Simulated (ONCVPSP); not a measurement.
Pseudopotential generation for germanium: ONCV, LDA (Perdew-Zunger), scalar-relativistic.

- Element: germanium
- Generator: ONCVPSP 4.0.1
- Type: optimised norm-conserving Vanderbilt (ONCV)
- Functional: LDA (Perdew-Zunger)
- Relativity: scalar-relativistic
- Frozen core: [Ar] 3d10
- Valence charge: 4
- Reference configuration: 4s1.5 4p2.5
- Partial waves: 4s: rc 1.75 bohr, ncon 3, nbas 6, qcut 3.5 1/bohr, 1 projector; 4p: rc 2.25 bohr, ncon 4, nbas 9, qcut 4 1/bohr, 2 projectors, debl 1.1 Ha; d scattering state at 0.43 Ha: rc 2.10 bohr, ncon 4, nbas 8, qcut 4.7 1/bohr, 2 projectors, debl 1.5 Ha
- Local potential: polynomial inside 1.20 bohr (lpopt 5, dvloc0 6 Ha)
- Core correction: polynomial model core, fcfact 0.25

Q: Estimate the cutoffs (Ha) at which the residual kinetic energy of the hardest occupied pseudo-wave falls to 1 and 0.1 mHa per electron.

A: 14 Ha and 31 Ha. The cutoffs count occupied waves only; projector 2 of the d channel, the hardest unoccupied one, needs 69 Ha at the loose tolerance.

Q: Does the potential have ghost states?

A: No bound ghost flagged; GHOST(+) flagged for d at 439.0 eV.

Q: Which valence shell sets the plane-wave cutoff?

A: 4s: 14 Ha for 1 mHa per electron, against 3 Ha for 4p.

Q: Tests: 4s2 4p2; 4s2 4p1; 4s2 4p0; 4s1 4p0. Which has the largest error in its energy relative to the reference configuration, and how large is it?

A: 4s1 4p0, with -201 meV (all-electron minus pseudo) on +54.58 eV.

Run time: the ONCVPSP run behind this needed 3.5 s of wall time on one thread (processor not recorded).
